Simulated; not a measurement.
The nobelium ion No36+, configuration [Kr] 4d10 4f14 5s2 5p4. Method: Dirac Kohn-Sham, PBE, spin-unpolarised, spherical densities, finite nucleus; open shells fill j = l - 1/2 first; Fermi nuclear charge, rms radius 5.9 fm (estimated from 0.836 A^(1/3) + 0.57 fm); computed with a radial shooting solver on a logarithmic mesh with Libxc functionals.

X-ray form factor f0, the Fourier transform of the density (f0(0) = 66):

sin(theta)/lambda (1/angstrom),f0 (electrons)
0.05,65.902
0.1,65.608
0.15,65.123
0.2,64.456
0.25,63.617
0.3,62.618
0.4,60.202
0.5,57.343
0.6,54.185
0.8,47.512
1,41.065
1.25,34.053
1.5,28.426
2,20.726

Time and hardware: the calculation behind this took 0.14 s on one thread (processor not recorded).
